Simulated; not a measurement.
A set of 12 reactions (ligand exchange), with CCSD(T)/CBS values in kJ/mol:

| reaction | ΔE |
| --- | --- |
| `F[SiH]([SiH3])[SiH2]Cl` + `[NH2][Mg][OH]` → `[NH2][Mg][O][SiH3]` + `F[SiH2][SiH2]Cl` | -124.6 |
| `[BH2][Al]([CH2]F)[O]C` + `C=C[SiH2]N` → `BN[SiH2]C=C` + `C[O][AlH][CH2]F` | -173.4 |
| `C[SiH2][NH][SnH3]` + `CSS` → `CS[S][SnH3]` + `C[SiH2]N` | -56.3 |
| `BNC(C)F` + `OBF` → `BOBF` + `CC(N)F` | 25.5 |
| `FB(F)B(F)F` + H–F → `FB(F)F` + `FBF` | -167.9 |
| `BC=C=C=C` + `C[SiH](S)Cl` → `BS[SiH](C)Cl` + `C=C=C=C` | -57.2 |
| `BOC(F)B[SiH3]` + `CN[SiH3]` → `CN([SiH3])B[SiH3]` + `BOCF` | -164.9 |
| `N[SiH]([SiH3])[SnH3]` + `N=C(O)F` → `O/C(F)=N/[SiH3]` + `N[SiH2][SnH3]` | -45.6 |
| `[CH3][AlH][O][SiH](F)F` + `FCS` → `[CH3][AlH][S]CF` + `O[SiH](F)F` | 55.8 |
| `P[Se][SiH2][SeH]` + `N[SiH3]` → `[SiH3]NP` + `[SeH][SiH2][SeH]` | 35.2 |
| `[AlH2][SiH2][O][AlH][SiH3]` + `OC[SiH](F)F` → `F[SiH](F)C[O][AlH2]` + `[SiH3][O][AlH][SiH3]` | -101.1 |
| `BC([SiH3])OC` + `C=C[SiH2]O` → `C=C[SiH2]O[SiH3]` + `BCOC` | -110.5 |

Program: an electronic-structure code. Geometries: PBE0-D4/def2-TZVP. ΔE: electronic, gas phase. CCSD(T)/CBS adds triple-zeta CCSD(T) − MP2 to the extrapolated MP2 energy (def2 sets, frozen cores). This one scheme is used for every species. DFT in def2-TZVPP. B3LYP here is the variant with VWN-RPA as its local correlation; programs differ in this. Elements past krypton have def2 core potentials. For Mg, Se, Sn outer-core shells are correlated without core-valence functions, which leaves a few kJ/mol of doubt a bond. Scalar relativity is left out up to krypton. One conformer a species, not always the lowest. Close contacts that the SMILES don't draw, and that count in the energies: H···Al 1.82 Å in `[AlH2][SiH2][O][AlH][SiH3]`.

(1) Give the mean, mean absolute and largest difference (level minus CCSD(T)/CBS, kJ/mol) for: PBE-D4, r2SCAN-D4, PBE0-D4, B3LYP-D4, ωB97M-V, PBE, r2SCAN, PBE0, B3LYP, HF/def2-TZVPP, MP2/def2-TZVPP, SCS-MP2/def2-TZVPP, MP2/def2-QZVPP, CCSD/CBS(def2). (Best estimate.)

The largest T1 diagnostic in the set is 0.015, for `[AlH2][SiH2][O][AlH][SiH3]` (customary mark 0.02).

CCSD(T)/CBS is a level of theory with its own doubt, and the functionals carry their triple-zeta basis error, so these figures describe this set and don't rank the functionals.

Answers

(1) The calculation gave: 
```tsv
level	mean	mean absolute	largest
PBE-D4	10.6	14.0	43.2
r2SCAN-D4	2.8	5.8	20.3
PBE0-D4	6.7	9.2	33.9
B3LYP-D4	-1.2	4.3	-15.7
ωB97M-V	-0.9	2.8	-5.9
PBE	9.3	12.6	34.0
r2SCAN	2.4	5.6	18.7
PBE0	5.5	8.0	26.2
B3LYP	-3.4	7.2	-31.1
HF/def2-TZVPP	-16.6	24.6	-81.9
MP2/def2-TZVPP	-4.1	5.0	-13.0
SCS-MP2/def2-TZVPP	-6.1	8.4	-26.8
MP2/def2-QZVPP	-3.9	4.7	-11.5
CCSD/CBS(def2)	-1.9	4.1	-12.3
```

Wall-clock times of runs on species here (2 to 15 atoms): PBE-D4/def2-TZVPP single point (48 runs), 0.2 to 16 s each on 2 to 4 threads; r2SCAN-D4/def2-TZVPP single point (48 runs), 0.5 to 18 s each on 2 to 4 threads; B97M-V/def2-TZVPP single point (35 runs), 0.45 to 33 s each on 2 to 4 threads; MP2/def2-QZVPP single point (42 runs), 2.5 to 74 s each on 2 to 4 threads; CCSD(T)/def2-QZVPP single point (6 runs), 0.75 to 80 s each on 2 to 4 threads, plus one NVIDIA H100 GPU for one of the runs; CCSD(T)/def2-TZVPP single point (48 runs), 0.25 s to 19 min each on 2 to 4 threads, plus one NVIDIA H100 GPU for one of the runs. They ran on various AMD EPYC, Arm Neoverse and Intel Xeon processors (where recorded). Some hosts and some GPUs were shared, and the program was a development build.
